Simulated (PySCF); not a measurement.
Intended: H6Si2, charge -1, doublet, geometry from GFN2-xTB (a state made from the parent by changing its charge; the spin is typed, not shown lowest), PySCF with HF/6-31G**.

PySCF was given this input:
```python
from pyscf import gto, scf

mol = gto.M(
    atom='''
Si   -1.08961894    0.34541790   -0.08221309
Si    1.08961894   -0.34541790    0.08221309
H    -1.72097316   -0.65021025   -1.01950656
H    -2.11175061    1.47318883   -0.38948500
H    -1.68608388    0.00177347    1.25739159
H     2.11175061   -1.47318883    0.38948500
Hh     1.72097316    0.65021025    1.01950656
H     1.68608388   -0.00177347   -1.25739159
''',
    basis='6-31g**',
    charge=-1,
    spin=1,
    verbose=4,
)

mf = scf.UHF(mol)
mf.kernel()
mf.analyze()
```

Output, abridged:

```
Traceback (most recent call last):
  File "input.py", line 3, in <module>
  File "site-packages/pyscf/gto/mole.py", line 119, in M
  File "site-packages/pyscf/gto/mole.py", line 2558, in build
  File "site-packages/pyscf/gto/mole.py", line 394, in format_atom
  File "site-packages/pyscf/gto/mole.py", line 394, in <listcomp>
  File "site-packages/pyscf/gto/mole.py", line 373, in str2atm
  File "site-packages/pyscf/data/elements.py", line 1218, in _atom_symbol
RuntimeError: Unsupported atom symbol HH
```

Task: What went wrong, and how is it mended?

Result: The element symbol of atom 7 was typed as Hh. The program stops before any SCF cycle: `RuntimeError: Unsupported atom symbol HH`. Mend: type H.
```diff
     atom='''
-Si   -1.08961894    0.34541790   -0.08221309
-Si    1.08961894   -0.34541790    0.08221309
-H    -1.72097316   -0.65021025   -1.01950656
-H    -2.11175061    1.47318883   -0.38948500
-H    -1.68608388    0.00177347    1.25739159
-H     2.11175061   -1.47318883    0.38948500
-Hh     1.72097316    0.65021025    1.01950656
-H     1.68608388   -0.00177347   -1.25739159
+Si   -1.089619    0.345418   -0.082213
+Si    1.089619   -0.345418    0.082213
+H    -1.720973   -0.650210   -1.019507
+H    -2.111751    1.473189   -0.389485
+H    -1.686084    0.001773    1.257392
+H     2.111751   -1.473189    0.389485
+H     1.720973    0.650210    1.019507
+H     1.686084   -0.001773   -1.257392
 ''',
```
The mended run converges to -581.23635 Eh.
